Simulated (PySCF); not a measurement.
## The 20-electron isoelectronic series, spin-free X2C

Calculated with PySCF 2.14 from differences of total energies of unrestricted determinants, without spin-orbit coupling. Each ion has its own even-tempered basis scaled to its charge (17s13p7d4f3g for the first); frozen: [Ne]. Ionisation energies in eV.

| ion | configuration | UHF | LDA | PBE | PBE0 | r2SCAN | MP2 (outer shells) | NIST (with spin-orbit, Breit and QED) |
| --- | --- | --- | --- | --- | --- | --- | --- | --- |
| U⁷²⁺ | [Ar] 3d2 (3F) | 8911.1 | 8907.2 | 8909.4 | 8910.2 | 8912.9 | 8910.7 | 9030 ± 70 (t) |
| Np⁷³⁺ | [Ar] 3d2 (3F) | 9149.8 | 9145.8 | 9148.1 | 9148.9 | 9151.6 | 9149.4 | 9270 ± 90 (t) |
| Pu⁷⁴⁺ | [Ar] 3d2 (3F) | 9391.8 | 9387.7 | 9390.0 | 9390.9 | 9393.6 | 9391.4 | 9520 ± 90 (t) |
| Am⁷⁵⁺ | [Ar] 3d2 (3F) | 9637.0 | 9632.9 | 9635.3 | 9636.1 | 9638.8 | 9636.7 | 9770 ± 100 (t) |
| Cm⁷⁶⁺ | [Ar] 3d2 (3F) | 9885.5 | 9881.3 | 9883.7 | 9884.6 | 9887.3 | 9885.2 | 10020 ± 110 (t) |
| Bk⁷⁷⁺ | [Ar] 3d2 (3F) | 10137.3 | 10133.0 | 10135.5 | 10136.4 | 10139.2 | 10137.1 | 10280 ± 120 (t) |
| Cf⁷⁸⁺ | [Ar] 3d2 (3F) | 10392.4 | 10388.0 | 10390.6 | 10391.4 | 10394.3 | 10392.1 | 10550 ± 120 (t) |
| Es⁷⁹⁺ | [Ar] 3d2 (3F) | 10650.7 | 10646.2 | 10648.8 | 10649.7 | 10652.5 | 10650.4 | 10810 ± 140 (t) |
| Md⁸¹⁺ | [Ar] 3d2 (3F) | 11177.5 | 11172.8 | 11175.5 | 11176.4 | 11179.3 | 11177.2 | 11350 ± 160 (t) |

(1) Interpolate the row of Fm⁸⁰⁺.

Each ion has its own basis, so a series isn't perfectly smooth.

NIST values marked (s) are semi-empirical, (t) theoretical. Open shells are high-spin determinants of the terms that Hund's rules give.

Spin-orbit coupling of the open shells is absent from the calculated values and included in NIST's; it grows fast with Z.

## Answers

(1) configuration [Ar] 3d2 (3F); UHF 10912.4; LDA 10907.8; PBE 10910.5; PBE0 10911.4; r2SCAN 10914.2; MP2 (outer shells) 10912.2; NIST (with spin-orbit, Breit and QED) 11080 ± 150 (t).
